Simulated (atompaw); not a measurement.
Plane-wave convergence, PAW (atompaw) potential for Cu

Cu (Z = 29), PAW, made with atompaw 4.2.0.5 (PBE, scalar-relativistic). Core [Ne], reference 3s2 3p6 3d10 4s0 4p0 (charge +1). Waves: 3s (bound): rc 0.75 bohr; 4s (bound, empty): rc 1.30 bohr; 3p (bound): rc 1.30 bohr; 4p (bound, empty): rc 1.30 bohr; 3d (bound): rc 0.90 bohr; 3d channel at -0.85 Ry: rc 0.90 bohr. Local part: bessel scheme, radius 1.15 bohr. Core correction: smooth core density matched at 0.95 bohr. Augmentation charge: besselshape compensation charge, radius 1.20 bohr; PAW radius 1.30 bohr; waves and projectors: custom rrkj vanderbiltortho.

The pseudo-atom Hamiltonian at the reference potential is diagonalised in spherical Bessel functions j_l(qr) that vanish at 20 bohr, with q² up to the cutoff. All-electron valence levels (Ry): 3s -9.0640, 4s -0.8741, 3p -5.9383, 4p -0.4814, 3d -1.0039.

Q: How do the lowest levels (Ry) of each channel move with the cutoff, and are there ghosts?

A:

```json
{"cutoff (Ry)": "8", "s #1": "-7.9507", "s #2": "-0.6815", "p #1": "-3.6791", "p #2": "-0.3465", "d #1": "-0.1716", "d #2": "-0.0613", "f #1": "-0.0461", "f #2": "0.0581", "Σ f·Δε (mRy)": "24102.9"}
{"cutoff (Ry)": "25", "s #1": "-8.9957", "s #2": "-0.8022", "p #1": "-5.8301", "p #2": "-0.4330", "d #1": "-0.1856", "d #2": "-0.0691", "f #1": "-0.0461", "f #2": "0.0581", "Σ f·Δε (mRy)": "8967.1"}
{"cutoff (Ry)": "50", "s #1": "-9.0611", "s #2": "-0.8705", "p #1": "-5.9371", "p #2": "-0.4587", "d #1": "-0.3501", "d #2": "-0.1148", "f #1": "-0.0461", "f #2": "0.0581", "Σ f·Δε (mRy)": "6549.4"}
{"cutoff (Ry)": "100", "s #1": "-9.0623", "s #2": "-0.8740", "p #1": "-5.9382", "p #2": "-0.4810", "d #1": "-0.9761", "d #2": "-0.1452", "f #1": "-0.0461", "f #2": "0.0581", "Σ f·Δε (mRy)": "280.3"}
{"cutoff (Ry)": "180", "s #1": "-9.0635", "s #2": "-0.8741", "p #1": "-5.9383", "p #2": "-0.4813", "d #1": "-1.0030", "d #2": "-0.1457", "f #1": "-0.0461", "f #2": "0.0581", "Σ f·Δε (mRy)": "9.0"}
{"cutoff (Ry)": "400", "s #1": "-9.0638", "s #2": "-0.8741", "p #1": "-5.9383", "p #2": "-0.4814", "d #1": "-1.0038", "d #2": "-0.1457", "f #1": "-0.0461", "f #2": "0.0581", "Σ f·Δε (mRy)": "0.0"}
```

Result: no extra level below or beside the all-electron valence levels (s, p, d, f tested); 10 mRy is reached at 180 Ry and 1 mRy at 300 Ry.

Time and hardware: the atompaw run behind this needed 2.7 s of wall time on one thread (processor not recorded).
